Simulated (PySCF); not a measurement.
An unknown is described by computed data only.

Formula: C7H13FSi.

| Item | Value |
| --- | --- |
| 1H NMR | chemical shifts (computed TMS as zero) by class: 5.92 (1 H), 5.38 (1 H), 5.13 (1 H), 5.12 (1 H), 3.97 (1 H), 3.88 (1 H), 2.52 (1 H), 2.48 (1 H), 2.42 (1 H), 1.39 (1 H), 1.33 (1 H), 1.33 (1 H), 0.73 (1 H) ppm [GIAO PBE0/pcSseg-1] |
| Rotational structure | rotational constants A, B, C: 2.053, 1.032, 0.803 GHz [GFN2-xTB] |
| Dipole | 1.58 D [PBE0/pcSseg-1] |
| NMR, other nuclei | isotropic shieldings of nuclei other than C and H, by class: 397 (1 F), 393 (1 Si) ppm [GIAO PBE0/pcSseg-1] |
| 13C NMR | chemical shifts (computed TMS as zero) by class: 149.4 (1 C), 118.0 (1 C), 91.9 (1 C), 40.4 (1 C), 32.7 (1 C), 29.3 (1 C), 4.7 (1 C) ppm [GIAO PBE0/pcSseg-1] |

The electronic properties come from PySCF, for the isolated species, density fitting. Levels stand in brackets. The structure is a single GFN2-xTB conformer in the gas phase; no vibrational or solvent corrections. NMR values are class means; diastereotopic atoms form classes of their own.

**Question.** What is the compound? Reason from the data.

**Answer.** Numbering: `[CH2:1]=[CH:2][C@@H:3]1[CH2:4][C@@H:5]([F:6])[CH2:7][CH2:8][SiH2:9]1`. Its formula, C7H13FSi, gives 2 degrees of unsaturation: 1 ring and 1 π bond in the structure found. 7 carbons fall into 7 classes; from least to most shielded: alkene CH carbon [C2] (149.4 ppm), terminal =CH2 carbon [C1] (118.0 ppm), sp3 C–F carbon [C5] (91.9 ppm), ring CH2 carbon [C4] (40.4 ppm), ring CH2 carbon [C7] (32.7 ppm), ring sp3 carbon bound to silicon [C3] (29.3 ppm), ring sp3 carbon bound to silicon [C8] (4.7 ppm). Hydrogen classes from least to most shielded: 1 H on an alkene CH carbon, C2 (5.92 ppm), 1 H on a terminal =CH2 carbon, C1 (5.38 ppm), 1 H on an sp3 C–F carbon, C5 (5.13 ppm), 1 H on a terminal =CH2 carbon, C1 (5.12 ppm), 1 H on an SiH2 silicon, Si9 (3.97 ppm), 1 H on an SiH2 silicon, Si9 (3.88 ppm), 1 H on a ring CH2 carbon, C7 (2.52 ppm), 1 H on a ring CH2 carbon, C4 (2.48 ppm), 1 H on an sp3 carbon bound to silicon, C3 (2.42 ppm), 1 H on an sp3 carbon bound to silicon, C8 (1.39 ppm), 1 H on a ring CH2 carbon, C4 (1.33 ppm), 1 H on a ring CH2 carbon, C7 (1.33 ppm); 1 more class is left out. The other shieldings belong to: 397 ppm, alkyl fluorine [F6]; 393 ppm, SiH2 silicon [Si9]. The optimised geometry has point group C1 and is an asymmetric top. Structure: `C=C[C@@H]1C[C@@H](F)CC[SiH2]1`. Computed isomers that give other values at the same levels: `C=C(C)[C@@H]1C[SiH2][C@@H]1CF` (13C chemical shifts (computed TMS as zero) by class: 154.9 (1 C), 119.2 (1 C), 85.2 (1 C), 39.7 (1 C), 38.1 (1 C), 26.0 (1 C), 12.4 (1 C) ppm); `FC1([SiH]2CCCC2)CC1` (13C chemical shifts (computed TMS as zero) by class: 73.0 (1 C), 31.8 (2 C), 12.1 (2 C), 11.2 (2 C) ppm); `C=C=C[C@@H](CCC)[SiH2]F` (13C chemical shifts (computed TMS as zero) by class: 222.3 (1 C), 92.1 (1 C), 78.0 (1 C), 35.9 (1 C), 35.8 (1 C), 28.2 (1 C), 16.8 (1 C) ppm). The assignments are read from this structure; whether some other isomer fits the data as well wasn't checked. The mirror image fits equally.

Cost: 4 timed runs behind this (PBE0/pcSseg-1 NMR shielding; inputs of 22 atoms) needed 42 s to 2.1 min of wall time each, on one thread of Arm Neoverse V2 or Intel Xeon at 2.5 GHz (where recorded). Some hosts were shared, so the times are rough.
